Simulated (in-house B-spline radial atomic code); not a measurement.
## Solving the quasi-particle equation for 7s of Mc3+

Configuration [Rn] 5f14 6d10 7s2, start r2SCAN; correlation leaves out the 14 deepest shells, empty levels kept to 3200 hartree. Computed with a B-spline radial code for spherical atoms: all electrons, scalar-relativistic (spin-free one-electron X2C), finite nucleus, each spin shell either full or empty, empty states to l = 9 with an (l + 1/2)⁻⁴ tail; G0W0 by contour deformation at full frequency.

The configuration is carried over from the isoelectronic series.

At the mean-field level ε = -43.295 eV the matrix elements are Σx = -23.766 eV, v_xc = -20.076 eV and Σc(ε) = -2.15 eV, and the slope of the correlation self-energy is dΣc/dω = -0.0426. The quasi-particle energy solves E = ε + Σx − v_xc + Σc(E).

Q: What does the linearised equation give?

A: Z = 1/(1 − dΣc/dω) = 1/1.0426 = 0.9591. The first-order shift is Σx − v_xc + Σc(ε) = -23.766 − (-20.076) + (-2.15) = -5.840 eV, so E ≈ ε + Z × shift = -43.295 + 0.9591 × (-5.840) = -48.896 eV.

Q: How does that compare with the full solution and with static screening?

A: Solving the equation at full frequency dependence gives E = -48.897 eV, where Σc = -1.911 eV and the weight is 0.959; the linearised value is off by 1 meV. Leaving Z out would give -49.135 eV. Static COHSEX puts -4.314 eV in place of Σc and gives -51.299 eV, 2.40 eV deeper.

Cost: the run behind this took 1.3 s on one thread of Arm Neoverse V2. The host was shared, so the time is rough.
